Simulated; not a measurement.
Reactions of AlF2I (`[F][Al]([F])[I]`).

Isolated molecules relaxed with PBE0-D4/def2-TZVP; ΔE leaves out vibrations. CBS: MP2 limit from def2 TZ/QZ plus the TZ coupled-cluster correction, frozen cores. This one scheme is used for every species. Double bonds are as drawn, so ΔE can hold a change between cis and trans. def2 core potentials past Kr. For Ge, I, Te outer-core shells are correlated without core-valence functions, which leaves a few kJ/mol of doubt a bond. Scalar relativity is left out up to krypton. Each species was taken in one conformer, which may not be the lowest.

Problem. Order these by ΔE at CCSD(T)/CBS, lowest first. (Best estimate.)
A. `[F][Al]([F])[I]` + `N#[C][Ge]([Cl])([Cl])[Cl]` → `N#[C][Al]([F])[F]` + `[Cl][Ge]([Cl])([Cl])[I]`
B. `[F][Al]([F])[I]` + `CC(F)Cl` → `[CH3][Al]([F])[I]` + `FC(F)Cl`
C. `[F][Al]([F])[I]` + CH₃OH → `C[O][Al]([F])[F]` + HI
D. `[F][Al]([F])[I]` + CH₃SH → `C[S][Al]([F])[F]` + HI
E. `[F][Al]([F])[I]` + `F/C=C/[SiH3]` → `[F][Al]([F])[F]` + `[SiH3]/C=C/I`
F. `[F][Al]([F])[I]` + `C=CC[TeH]` → `C=[CH][Al]([F])[F]` + `[TeH]CI`

Solution. E (-14.7 kcal/mol), A (+1.9 kcal/mol), C (+4.2 kcal/mol), D (+9.9 kcal/mol), F (+36.6 kcal/mol), B (+48.2 kcal/mol).

Largest T1 diagnostic: 0.014, for `N#[C][Al]([F])[F]`.

Wall times of runs on species here (2 to 10 atoms): PBE0-D4/def2-TZVP relaxation (18 runs), 1.9 to 71 s each; PBE0-D4/def2-TZVP vibrational analysis (16 runs), 3.6 s to 4.4 min each. They ran on 2 to 4 threads of various AMD EPYC, Arm Neoverse and Intel Xeon processors (where recorded). Some hosts were shared with other jobs. The program was a development build.
